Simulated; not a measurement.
Reactions of CH$_{6}$ClFSi$_{2}$ (`FC([SiH3])([SiH3])Cl`).

Computed with an electronic-structure code on PBE0-D4/def2-TZVP structures; ΔE is electronic, products minus reactants. CCSD(T)/CBS is the MP2 limit (def2-TZVPP, def2-QZVPP) plus CCSD(T) − MP2 in def2-TZVPP, frozen cores. This one scheme is used for every species, atoms too. For atomizations the MP2-based limit and the directly extrapolated one differ by several kJ/mol either way, and by 10 to 25 for some Ge, Se and Sn compounds, so smaller differences from it don't rank the levels. Functionals use def2-TZVPP. Open shells (•) are unrestricted, without spin–orbit coupling. Spin–orbit coupling would lower the free atoms: a little for C, Cl, F, Si. Scalar relativity is left out up to krypton. Each species was taken in one conformer, which may not be the lowest.

```json
{"reaction": "`FC([SiH3])([SiH3])Cl` + `[OH][Zn][O][SiH3]` → `[SiH3][O][Zn][O][SiH3]` + `FC([SiH3])Cl`", "r2SCAN-D4 (kcal/mol)": "-27.9", "CCSD/CBS(def2) (kcal/mol)": "-30.2"}
{"reaction": "`FC([SiH3])([SiH3])Cl` + `OCO` → `OC(O)[SiH3]` + `FC([SiH3])Cl`", "r2SCAN-D4 (kcal/mol)": "3.4", "CCSD/CBS(def2) (kcal/mol)": "3.5"}
{"reaction": "`FC([SiH3])([SiH3])Cl` + HCl → `[SiH3]C([SiH3])(Cl)Cl` + H–F", "r2SCAN-D4 (kcal/mol)": "-5.3", "CCSD/CBS(def2) (kcal/mol)": "-8.7"}
{"reaction": "`FC([SiH3])([SiH3])Cl` + `CC(=O)O` → `CC(=O)O[SiH3]` + `FC([SiH3])Cl`", "r2SCAN-D4 (kcal/mol)": "-21.8", "CCSD/CBS(def2) (kcal/mol)": "-23.5"}
{"reaction": "`FC([SiH3])([SiH3])Cl` + H–F → `FC(F)([SiH3])[SiH3]` + HCl", "r2SCAN-D4 (kcal/mol)": "2.8", "CCSD/CBS(def2) (kcal/mol)": "5.2"}
{"reaction": "`FC([SiH3])([SiH3])Cl` + H₂ → `FC([SiH3])Cl` + SiH₄", "r2SCAN-D4 (kcal/mol)": "-7.9", "CCSD/CBS(def2) (kcal/mol)": "-9.8"}
{"reaction": "`FC([SiH3])([SiH3])Cl` + `C#C[SiH2]S` → `C#C[SiH2]S[SiH3]` + `FC([SiH3])Cl`", "r2SCAN-D4 (kcal/mol)": "-19.4", "CCSD/CBS(def2) (kcal/mol)": "-19.3"}
{"reaction": "`FC([SiH3])([SiH3])Cl` → C• + Cl• + F• + 6 H• + 2 Si•", "r2SCAN-D4 (kcal/mol)": "816.0", "CCSD/CBS(def2) (kcal/mol)": "803.6"}
{"reaction": "`FC([SiH3])([SiH3])Cl` + `C=C(S)Cl` → `C=C(Cl)S[SiH3]` + `FC([SiH3])Cl`", "r2SCAN-D4 (kcal/mol)": "-16.8", "CCSD/CBS(def2) (kcal/mol)": "-16.8"}
{"reaction": "`FC([SiH3])([SiH3])Cl` + `N=C(N)Cl` → `N/C(Cl)=N/[SiH3]` + `FC([SiH3])Cl`", "r2SCAN-D4 (kcal/mol)": "-16.4", "CCSD/CBS(def2) (kcal/mol)": "-16.2"}
```

Problem. Give the CCSD(T)/CBS values in the same order. (Best estimate.)

Solution. The program gave: -28.8, 3.9, -9.6, -22.7, 6.1, -8.2, -19.1, 815.4, -16.7, -15.8 kcal/mol.

Largest T1 diagnostic: 0.016, for `[OH][Zn][O][SiH3]`.

Wall times of runs on species here (2 to 11 atoms): CCSD(T)/def2-QZVPP single point (5 runs), 0.15 to 12 s each on 2 threads, plus one NVIDIA H100 GPU for one of the runs; r2SCAN-D4/def2-TZVPP single point (20 runs), 0.2 to 9 s each on 2 to 4 threads, plus one NVIDIA H100 GPU for one of the runs; PBE0-D4/def2-TZVP relaxation (20 runs), 0.15 to 67 s each on 2 to 4 threads, plus one NVIDIA H100 GPU for one of the runs; PBE0-D4/def2-TZVP vibrational analysis (16 runs), 0.15 s to 2.7 min each on 2 to 4 threads, plus one NVIDIA H100 GPU for one of the runs. They ran on various AMD EPYC, Arm Neoverse and Intel Xeon processors (where recorded). Some hosts and some GPUs were shared, so the times are rough. The program was a development build.
